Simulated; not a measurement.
`C[S][Zn][Br]` + HCl → `[Cl][Zn][Br]` + CH₃SH at 400 K and 1 bar (ligand exchange at a Zn–S bond).

Program: an electronic-structure code. Geometries: PBE0-D4/def2-TZVP. ΔE: electronic, gas phase. CBS: MP2 limit from def2 TZ/QZ plus the TZ coupled-cluster correction, frozen cores. This one scheme is used for every species. For Br outer-core shells are correlated without core-valence functions, which leaves a few kJ/mol of doubt a bond. Scalar relativity is left out up to krypton. Each species was taken in one conformer, which may not be the lowest.

```tsv
species	CCSD(T)/CBS energy (Eh)	H − E (kJ/mol)	S (J/(mol·K))
`C[S][Zn][Br]`	-4789.42259	133.9	387.8
HCl	-460.38127	29.6	195.4
`[Cl][Zn][Br]`	-4811.59312	26.0	311.5
CH₃SH	-438.22835	138.7	269.4
```

H − E and S are ideal-gas, rigid-rotor, harmonic terms from PBE0-D4/def2-TZVP, for one conformer and one mirror image of each species. 1 Eh = 2625.50 kJ/mol, R = 8.31446 J/(mol·K).

Question: By hand: ΔE, ΔH, ΔS and ΔG.

Answer: ΔE = (-4811.59312) + (-438.22835) − (-4789.42259) − (-460.38127) = -0.01761 Eh = -46.2 kJ/mol. Δ(H − E) = 26.0 + 138.7 − 133.9 − 29.6 = 1.2, so ΔH = -45.0 kJ/mol. ΔS = 311.5 + 269.4 − 387.8 − 195.4 = -2.3 J/(mol·K). ΔG = -45.0 − 400 × (-2.3)/1000 = -44.1 kJ/mol.

Question: By hand: the equilibrium constant, and the temperature at which ΔG would vanish if ΔH and ΔS stayed fixed.

Answer: log₁₀ K = −ΔG/(RT ln 10) = 5.8. ΔG = 0 at ΔH/ΔS = 19565 K, far beyond where these terms or the molecules hold.

The number of gas molecules stays the same, so ΔS is small and ΔH decides. A doubt of 5 kJ/mol in ΔE shifts log₁₀ K by 0.7 here. Other conformers and mirror images would add mixing entropy, several J/(mol·K) or more a flexible species. These are equilibria of isolated gas molecules and say nothing of rates. Largest T1 diagnostic: 0.012 (customary marks: 0.02 for closed shells, 0.045 for open ones).

Wall-clock times of runs on species here (2 to 7 atoms): PBE0-D4/def2-TZVP relaxation (4 runs), 0.65 to 27 s each; PBE0-D4/def2-TZVP vibrational analysis (4 runs), 1.5 to 73 s each. They ran on 2 to 4 threads of various Arm Neoverse and Intel Xeon processors (where recorded). Some hosts were shared, and the program was a development build.
